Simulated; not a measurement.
Input (CCSD(T)/6-31G):

Input:
```yaml
crystal:
  periodic: [false, false, false]
  atoms:
    - {symbol: F, position_ang: [2.27473807, -0.27201736, -0.01841880]}
    - {symbol: B, position_ang: [1.06402718, -0.12723833, -0.00861554]}
    - {symbol: B, position_ang: [-0.68855888, 0.08233914, 0.00557533]}
    - {symbol: F, position_ang: [-1.10369992, 1.29599113, 0.10199446]}
    - {symbol: F, position_ang: [-1.37963165, -0.99902978, -0.08188666]}
basis:
  gaussian:
    orbitals: 6-31G
total_charge: 1
magnetization: {spin_polarized: false}
correlation: {method: ccsd_t, electrons: outside_noble_gas}
```

Output:

```
Functional definition: HF
integrals: 0.01 GiB planned
477 factors; integrals over basis functions are off by at most 1.1e-4 eV
mean field: 0.10 GiB planned
mean field evaluation 1: about -9445.8264 eV, gradient 6.0e1 eV
mean field evaluation 2: about -9446.0022 eV, gradient 6.0e1 eV
mean field evaluation 4: about -9452.5855 eV, gradient 2.6e0 eV
mean field evaluation 8: about -9452.6577 eV, gradient 2.3e-1 eV
mean field evaluation 16: about -9449.6323 eV, gradient 4.4e1 eV
mean field -9452.65784395 eV, -347.3787685235 hartree, gradient 6.3e-6 eV, S^2 0.000000; 0 other end points of the search recorded, 0 dependent functions left out
5 core orbitals not correlated
reference -9452.65784395 eV, -347.3787685235 hartree; 13, 13 occupied and 27, 27 virtual orbitals, 477 factors
second order -12.61564266 eV of doubles, -0.00000000 eV of singles
coupled cluster: 0.08 GiB planned
cycle   1  -12.03908390 eV  change    5.8e-1 eV  update   1.3e-1
cycle   2  -12.52272623 eV  change   -4.8e-1 eV  update   3.9e-2
cycle   3  -12.64032501 eV  change   -1.2e-1 eV  update   2.2e-2
cycle   4  -12.63559977 eV  change    4.7e-3 eV  update   4.0e-3
cycle   5  -12.63101653 eV  change    4.6e-3 eV  update   1.7e-3
cycle   6  -12.63102210 eV  change   -5.6e-6 eV  update   4.7e-4
cycle   7  -12.63095652 eV  change    6.6e-5 eV  update   1.6e-4
cycle   8  -12.63083836 eV  change    1.2e-4 eV  update   5.1e-5
cycle   9  -12.63083122 eV  change    7.1e-6 eV  update   1.6e-5
perturbative correction -0.31375457 eV, -0.0115302679 hartree
Total energy: -9465.60242974 eV, -347.8544732772 hartree
```
